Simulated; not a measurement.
Calculated with an electronic-structure code (gas phase, PBE0-D4/def2-TZVP geometries, no zero-point term in ΔE). CCSD(T)/CBS adds triple-zeta CCSD(T) − MP2 to the extrapolated MP2 energy (def2 sets, frozen cores). Functionals use def2-TZVPP. B3LYP here is the variant with VWN-RPA as its local correlation; programs differ in this. For Ga, Ge outer-core shells are correlated without core-valence functions, which leaves a few kJ/mol of doubt a bond. Scalar relativity is left out up to krypton. One conformer a species, not always the lowest.

Consider the redistribution: `[SiH3][GeH2][B](Cl)Cl` + `C=C[CH2][GaH2]` → `[SiH3][GeH2][GaH2]` + `C=CCB(Cl)Cl`.

```csv
level,ΔE (kJ/mol),difference from CCSD(T)/CBS
PBE-D4,-48.9,0.1
PBE0-D4,-54.9,-5.9
B3LYP-D4,-62.5,-13.5
ωB97X-V,-59.6,-10.6
B2PLYP,-59.1,-10.1
PBE,-50.7,-1.7
r2SCAN,-48.8,0.2
HF/def2-TZVPP,-88.2,-39.2
CCSD/def2-TZVPP,-59.8,-10.8
CCSD(T)/def2-TZVPP,-52.9,-3.9
HF/def2-QZVPP,-89.2,-40.2
MP2/def2-QZVPP,-44.4,4.6
SCS-MP2/def2-QZVPP,-53.2,-4.2
HF/CBS(def2),-89.3,-40.3
MP2/CBS(def2),-42.5,6.5
CCSD/CBS(def2),-56.0,-7.0
CCSD(T)/CBS,-49.0,0
```

Largest T1 diagnostic among the species: 0.013.

In def2-TZVPP, CCSD(T) changes the Hartree–Fock value by +35.3 kJ/mol (the triples alone add +6.9 kJ/mol) and MP2 changes it by +41.9 kJ/mol. From PBE to PBE0 (25 % exact exchange), in def2-TZVPP and without D4, ΔE moves by −5.6 kJ/mol. The D4 term adds +3.3 kJ/mol with B3LYP and +1.4 kJ/mol with PBE0; it sums over pairs of atoms, weighted by their polarisabilities, and B3LYP, whose exchange is more repulsive, gets the larger term.

CCSD(T)/CBS has its own doubt, a few kJ/mol and more with outer-core shells, so smaller differences from it don't rank the levels.

Wall times of runs on species here (10 to 11 atoms): PBE-D4/def2-TZVPP single point (4 runs), 2 to 3.3 s each on 2 to 4 threads, plus one NVIDIA H100 GPU for one of the runs; PBE0-D4/def2-TZVP vibrational analysis (3 runs), 94 s to 3.2 min each on 2 to 4 threads, plus one NVIDIA H100 GPU for one of the runs. They ran on AMD EPYC 7R13 or Arm Neoverse V2. The hosts and some GPUs were shared, and the program was a development build.
